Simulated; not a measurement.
Two isomers of C2H4BFO2: A = `OC1COB1F`, B = `CC(=O)OBF`.

Program: an electronic-structure code. Geometries: PBE0-D4/def2-TZVP. ΔE: electronic, gas phase. CBS: MP2 limit from def2 TZ/QZ plus the TZ coupled-cluster correction, frozen cores. Functionals use def2-TZVPP. One conformer a species, not always the lowest.

Task: Which is lower in electronic energy at CCSD(T)/CBS, and by how much? (Best estimate.)

Result: the program gave: B, by 28.1 kcal/mol.

Task: Give E(B) − E(A) in kcal/mol with MP2/def2-TZVPP, B2PLYP, HF/def2-TZVPP, ωB97M-V, CCSD/def2-TZVPP, CCSD(T)/def2-TZVPP, PBE0-D4. (An estimate is asked.)

Result: Computed: MP2/def2-TZVPP -29.1, B2PLYP -31.8, HF/def2-TZVPP -37.2, ωB97M-V -28.5, CCSD/def2-TZVPP -29.0, CCSD(T)/def2-TZVPP -29.1, PBE0-D4 -26.8. None reverses the order clearly.

Largest T1 diagnostic: 0.015.

In def2-TZVPP, CCSD(T) changes the Hartree–Fock value by +8.1 kcal/mol (the triples alone add −0.0 kcal/mol) and MP2 changes it by +8.1 kcal/mol. From PBE to PBE0 (25 % exact exchange), in def2-TZVPP and without D4, E(B) − E(A) moves by +1.0 kcal/mol.

Wall times of runs on species here (10 atoms): PBE0-D4/def2-TZVPP single point (2 runs), 1.6 to 1.9 s each; PBE0-D4/def2-TZVP vibrational analysis, 1.7 min. They ran on 4 threads of Arm Neoverse V2 or Intel Xeon 6975P-C. The hosts were shared, and the program was a development build.
